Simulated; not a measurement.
```yaml
crystal:
  periodic: [false, false, false]
  atoms:
    - {symbol: Mg, position_ang: [0.345751, -2.796021, -2.791802]}
    - {symbol: O, position_ang: [0.021007, -3.002383, -0.967722]}
    - {symbol: Mg, position_ang: [0.029853, -2.966651, 0.949291]}
    - {symbol: O, position_ang: [0.340432, -2.815940, 2.817362]}
    - {symbol: O, position_ang: [0.033642, -0.969622, -2.997418]}
    - {symbol: Mg, position_ang: [-0.421040, -0.991875, -0.990040]}
    - {symbol: O, position_ang: [-0.443820, -0.988511, 0.993619]}
    - {symbol: Mg, position_ang: [0.043300, -0.945628, 2.968245]}
    - {symbol: Mg, position_ang: [0.043472, 0.947356, -2.961747]}
    - {symbol: O, position_ang: [-0.442166, 0.991835, -0.986709]}
    - {symbol: Mg, position_ang: [-0.416287, 0.995145, 0.996857]}
    - {symbol: O, position_ang: [0.039850, 0.971351, 3.003974]}
    - {symbol: O, position_ang: [0.347610, 2.816470, -2.811312]}
    - {symbol: Mg, position_ang: [0.039290, 2.968185, -0.943049]}
    - {symbol: O, position_ang: [0.033341, 3.003854, 0.973993]}
    - {symbol: Mg, position_ang: [0.358667, 2.796539, 2.797858]}
basis:
  gaussian: {orbitals: def2-TZVP, initial_orbitals: start.molden}
total_charge: 1
magnetization: {spin_polarized: true, initial_magnetization: 1}
hamiltonian: {xc: pbe0, dispersion: d4}
scf: {omitted_lower_state_checks: [starts]}
output: {orbitals: {seedname: orbitals}}
```

The file start.molden holds the orbitals of an earlier run on this structure, at another level or in another basis.

```sh
$ dft run in.yaml --threads 4 --pin off --events-out ev --progress --plain --max-ram 6963MiB
```

Task: Does this run fit into the memory that it is given?

Result: No. It has 504 basis functions, and the program plans for 10 GiB where 7 GiB are given.

Timing: the PBE0-D4/def2-TZVP single point behind this (16 atoms in its input) lasted 17 s of wall time on 4 threads of Arm Neoverse V2. The host was shared with other jobs. The program was a development build.
